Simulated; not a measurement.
Someone proposes this structure and relaxes it. Pb2Cl4, start arrangement: two intended bridges, planar ring.

```xyz
6

Pb     0.0000     0.0000    -1.8600
Pb     0.0000     0.0000     1.8600
Cl     0.0000     0.0000    -4.3400
Cl     0.0000     0.0000     4.3400
Cl     1.9272     0.0000     0.0000
Cl    -1.9272     0.0000     0.0000
```
Charge 0, spin multiplicity 1.

Level of theory: PBE0-D3(BJ)/def2-TZVP with def2 ECPs, restricted as run.

After 5 energy evaluations the energy has fallen by 30.19 kJ/mol and the network of the start is kept, and the end is planar, 6 bonds (2 Cl with 1 neighbour, 2 Cl with 2 neighbours, 2 Pb with 3 neighbours). The end point (D2h): saddle of order 3 or more (97i, 83i, 65i, 23i cm⁻¹; values under 40i may be noise). The lowest imaginary mode moves mainly Cl6, Cl5, Cl4, Cl3. The symmetry of the start probably held the run here.
Displaced along the imaginary mode, the structure relaxes by a further 68.4 kJ/mol and now it ends as a complex of Cl2Pb + Cl2Pb (closest contact Pb1···Cl5 3.3 Å). No longer counted as bonds: Pb1–Cl5 (2.84 → 3.32 Å), Pb2–Cl6 (2.84 → 3.32 Å). The end point (C2h): not proven a minimum (small imaginary modes left: 36i, 28i cm⁻¹).

Final geometry:
```xyz
6

Pb     0.4560     0.0000    -2.2246
Pb    -0.4560     0.0000     2.2246
Cl    -0.6549     0.0000    -4.4352
Cl     0.6549     0.0000     4.4352
Cl     1.6666     0.0000     0.8700
Cl    -1.6666     0.0000    -0.8700
```

Another start of this set ends 95.6 kJ/mol lower at this level (three-dimensional, 6 bonds (2 Cl with 1 neighbour, 2 Cl with 2 neighbours, 2 Pb with 3 neighbours); Cs). Spin–orbit coupling is left out, which matters for heavy atoms. Bonds are judged by distance (1.2 times the sum of covalent radii, 1.32 for bridging hydrogen, 1.5 where pieces are held stiffly; atoms across a flat four-ring of two O, N, S or halogen bridges, and doubly bridged s-block atoms, are not joined).
